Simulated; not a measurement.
Values are calculated unless marked as measured or tabulated.
Task: Coulomb parameter of the 5f shell of neutral fermium in the model configuration [Rn] 5f10 7s2 7p2, as a second difference U = [E(n + 0.25) + E(n - 0.25) - 2 E(n)] / (0.25)^2 with all orbitals relaxed. "Bare": the charge of the atom changes with n. "Screened": the 7p shell takes up the change at fixed total charge, which measures U(5f,5f) + U(7p,7p) - 2 U(5f,7p). Code: a radial shooting solver on a logarithmic mesh with Libxc functionals. Model: scalar-relativistic Kohn-Sham, r2SCAN, spin-unpolarised, spherical densities, finite nucleus; meta-GGA in the generalised Kohn-Sham scheme; Fermi nuclear charge, rms radius 5.89 fm (estimated from 0.836 A^(1/3) + 0.57 fm). Estimate both.

Result: U(bare) = 13.057 eV, U(screened by 7p) = 7.044 eV, against the Slater integral F0(5f,5f) = 23.998 eV with frozen orbitals. The step up makes a negative ion, whose loosely bound charge lowers the bare value.

Timing: 5 timed runs behind this needed 0.24 to 0.26 s of wall time each (median 0.25 s), on one thread (processor not recorded).
